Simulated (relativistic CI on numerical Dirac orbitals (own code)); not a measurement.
Computed by Dirac-Coulomb-Breit CI, orbitals from a KLI potential per configuration, a model potential for QED, unscaled Slater integrals (own radial code, finite nucleus).

Configuration list (outside the closed core [Ar] 3d10): 4s²4p⁶4d¹⁰4f³, 4s²4p⁶4d⁹4f⁴, 4s²4p⁶4d¹⁰4f²5s, 4s²4p⁵4d¹⁰4f⁴, 4s²4p⁶4d¹⁰4f²5p, 4s²4p⁶4d¹⁰4f5s², 4s²4p⁴4d¹⁰4f⁵, 4s4p⁶4d¹⁰4f⁴, 4s²4p⁶4d⁹4f³5s, 4s²4p⁶4d¹⁰4f5s5p, 4s²4p⁶4d¹⁰4f²5d, 4s²4p⁶4d⁹4f²5s², 4s²4p⁶4d¹⁰4f5p², 4s²4p⁶4d¹⁰4f5s5d, 4s²4p⁶4d⁹4f³5p, 4s²4p⁶4d¹⁰4f²5f, 4p⁶4d¹⁰4f⁵, 4s²4p⁶4d¹⁰4f5p5d, 4s²4p⁶4d¹⁰4f²5g, 4s²4p⁶4d¹⁰4f²6s, 4s²4p⁵4d¹⁰4f³5s, 4s²4p⁶4d¹⁰4f5d², 4s²4p⁵4d¹⁰4f²5s², 4s²4p⁶4d¹⁰4f²6p, 4s²4p⁶4d¹⁰4f²6d, 4s²4p⁶4d¹⁰4f²6g, 4s4p⁶4d¹⁰4f²5s², 4s²4p⁶4d¹⁰4f²7s, 4p⁶4d¹⁰4f⁴5s. Levels of other configurations are missing.

At this charge energies of transitions that change n are usually good to better than 1 %, and those within a shell (Δn = 0) to a few per cent.

Outline of the computed level scheme of Md LIII. Lowest level of each configuration: 4s²4p⁶4d¹⁰4f³ ⁴I°9/2 at 0.000 eV; 4s²4p⁶4d⁹4f⁴ ⁴H9/2 at 343.748 eV.

Some strong electric-dipole decays among the lowest 45 levels: 4s²4p⁶4d⁹4f⁴ ⁴H9/2 → 4s²4p⁶4d¹⁰4f³ ⁴I°9/2 (3.7e+09 s⁻¹).

LS names give the leading component of a level, which can be under half, so a name can repeat, a term be missing and a line seem to break the LS rules.

Timing: the calculation behind this took 17 s of wall time on one thread (processor not recorded).
